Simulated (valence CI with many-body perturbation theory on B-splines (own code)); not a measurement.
## Level structure of Db⁵⁶⁺

Computed by configuration interaction combined with many-body perturbation theory (CI+MBPT): three valence electrons over a frozen Dirac-Fock core [Kr] 4d10, radial functions for each j: 8 s, 8 p, 9 d, 9 f, 6 g, 3 h, 2 i, with the one-electron correlation potential Σ1 (screened to all orders), the two-electron term Σ2, the three-electron term Σ3, Breit, model QED; selected single and double excitations, second order for the rest, scaled by the run's own slope (own B-spline code, finite nucleus).

The last digits are not significant, and no measured levels were compared; by estimate large intervals hold to a few tenths of a per cent, small ones and those within an open d or f shell to about a per cent. Core correlation moves these levels by up to 9700 cm⁻¹, and in measured spectra 5 to 20 % of such shifts remained as error; rates that hang on mixing are uncertain with them. Only levels of the ground parity were solved; by the run's estimate the other parity begins above the list, which can be wrong where configurations are misplaced. The start configuration was taken from a lighter ion of the sequence.

Levels 1 to 41 of 41, with energies above the lowest level, (4f5/2^3) J=9/2. "Leading %" is the weight of the configuration and term that name the level; weights of strongly mixed levels are sums over their largest components and can fall short. In the jj column 3d3/2^4 stands for four electrons in 3d with j = 3/2. Lifetimes count E1, E2, E3, M1 and M2 decay at the calculated energies, and are blank where another channel may lead or the interval is too uncertain; long ones can be off by a factor of two.

```csv
No.,Configuration,Term,J,E (cm⁻¹),Leading %,g,Lifetime,Leading jj
1,4f³,⁴I°,9/2,0,56,0.817,,4f5/2^3 (98 %)
2,4f³,²D°,3/2,73373,45,0.808,,4f5/2^3 (98 %)
3,4f³,⁴G°,5/2,121420,39,0.809,21.7 ms,4f5/2^3 (98 %)
4,4f³,⁴I°,11/2,234790,85,0.975,2.70 μs,4f5/2^2 4f7/2 (99 %)
5,4f³,²G°,9/2,272070,35,0.987,4.52 μs,4f5/2^2 4f7/2 (98 %)
6,4f³,²K°,13/2,299390,58,0.993,294 μs,4f5/2^2 4f7/2 (96 %)
7,4f³,⁴F°,5/2,300860,63,0.997,4.89 μs,4f5/2^2 4f7/2 (99 %)
8,4f³,⁴S°,3/2,303660,35,1.245,5.22 μs,4f5/2^2 4f7/2 (99 %)
9,4f³,²G°,7/2,304300,54,0.982,16.8 μs,4f5/2^2 4f7/2 (99 %)
10,4f³,²L°,15/2,333020,50,1.008,3.64 ms,4f5/2^2 4f7/2 (97 %)
11,4f³,⁴G°,7/2,338810,57,1.062,4.01 μs,4f5/2^2 4f7/2 (98 %)
12,4f³,⁴D°,5/2,359090,38,1.077,4.22 μs,4f5/2^2 4f7/2 (98 %)
13,4f³,⁴D°,1/2,359290,65,0.220,5.86 μs,4f5/2^2 4f7/2 (100 %)
14,4f³,⁴D°,3/2,360250,42,1.035,11.8 μs,4f5/2^2 4f7/2 (98 %)
15,4f³,²I°,11/2,362310,44,1.030,83.8 μs,4f5/2^2 4f7/2 (99 %)
16,4f³,²H°,9/2,390960,39,1.054,127 μs,4f5/2^2 4f7/2 (93 %)
17,4f³,⁴I°,13/2,498490,71,1.052,1.71 μs,4f5/2 4f7/2^2 (97 %)
18,4f³,⁴D°,7/2,502610,39,1.201,16.3 μs,4f5/2^2 4f7/2 (85 %)
19,4f³,²H°,9/2,537140,41,1.067,2.05 μs,4f5/2 4f7/2^2 (99 %)
20,4f³,⁴I°,15/2,546760,48,1.072,,4f5/2 4f7/2^2 (93 %)
21,4f³,²H°,11/2,548430,65,1.094,3.59 μs,4f5/2 4f7/2^2 (97 %)
22,4f³,⁴F°,7/2,550860,48,1.069,2.32 μs,4f5/2 4f7/2^2 (97 %)
23,4f³,⁴S°,3/2,561100,41,1.288,2.22 μs,4f5/2 4f7/2^2 (99 %)
24,4f³,²D°,5/2,583410,67,1.165,3.52 μs,4f5/2 4f7/2^2 (99 %)
25,4f³,⁴G°,9/2,584930,49,1.104,2.38 μs,4f5/2 4f7/2^2 (97 %)
26,4f³,²P°,1/2,602160,65,0.424,3.58 μs,4f5/2 4f7/2^2 (100 %)
27,4f³,²I°,11/2,603210,38,1.078,,4f5/2 4f7/2^2 (98 %)
28,4f³,²I°,13/2,608210,84,1.046,6.24 μs,4f5/2 4f7/2^2 (99 %)
29,4f³,²L°,17/2,616720,100,1.050,6.83 μs,4f5/2 4f7/2^2 (100 %)
30,4f³,²D°,3/2,623550,45,0.997,1.96 μs,4f5/2 4f7/2^2 (99 %)
31,4f³,²F°,5/2,636450,47,0.968,1.62 μs,4f5/2 4f7/2^2 (99 %)
32,4f³,⁴D°,7/2,655650,38,1.184,3.12 μs,4f5/2 4f7/2^2 (88 %)
33,4f³,²G°,9/2,680850,72,1.061,,4f5/2 4f7/2^2 (94 %)
34,4f³,²F°,7/2,706720,47,1.042,4.82 μs,4f5/2 4f7/2^2 (94 %)
35,4f³,²K°,15/2,780040,48,1.101,1.70 μs,4f7/2^3 (96 %)
36,4f³,²F°,5/2,789970,59,0.982,,4f5/2 4f7/2^2 (83 %)
37,4f³,²G°,9/2,814020,50,1.118,1.65 μs,4f7/2^3 (97 %)
38,4f³,²H°,11/2,839550,51,1.121,1.63 μs,4f7/2^3 (98 %)
39,4f³,²D°,3/2,843960,43,1.106,1.58 μs,4f7/2^3 (99 %)
40,4f³,²F°,5/2,930300,53,1.023,1.62 μs,4f7/2^3 (83 %)
41,4f³,²F°,7/2,965760,62,1.112,1.20 μs,4f7/2^3 (94 %)
```

The ionisation energy to 4f² ³H4 of the next ion comes out as 3346.3 eV. All 41 levels together are meant to be complete up to 1004400 cm⁻¹.

The calculation behind this needed 75 s of wall time on one thread of Intel Xeon at 2.3 GHz. The host was shared with other jobs, which can slow a run.
